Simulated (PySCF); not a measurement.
CHF2, charge +1, multiplicity 1. Atoms are numbered in the order given.

```xyz
4

F      0.0000    -1.0526     0.2208
C      0.0000     0.0000    -0.4108
F      0.0000     1.0526     0.2208
H      0.0000     0.0000    -1.5091
```
Charge +1, spin multiplicity 1.

Coordinates come from a PBE0-D3(BJ)/def2-TZVP optimisation. The spin state was assumed, not searched. The isomer is the one that the SMILES or the coordinates give; other isomers of the formula were not compared.

Method: PBE/def2-TZVPD (PySCF).

Mulliken values depend strongly on the basis, most of all with diffuse functions as here. ESP charges are fitted to the potential on shells at 1.4 to 2.0 van der Waals radii. Atomic charges (e):

```json
[
 {"atom": "F1", "IAO": "___", "ESP fit": "0.11", "Mulliken": "0.09", "meta-Löwdin": "0.02"},
 {"atom": "C2", "IAO": "___", "ESP fit": "0.58", "Mulliken": "0.46", "meta-Löwdin": "0.73"},
 {"atom": "F3", "IAO": "___", "ESP fit": "0.11", "Mulliken": "0.09", "meta-Löwdin": "0.02"},
 {"atom": "H4", "IAO": "___", "ESP fit": "0.21", "Mulliken": "0.36", "meta-Löwdin": "0.23"}
]
```

Some entries are withheld; supply them. (Estimate from the structure and the level; the computed values follow.)


- F1, IAO: 0.00
- C2, IAO: 0.74
- F3, IAO: 0.00
- H4, IAO: 0.27
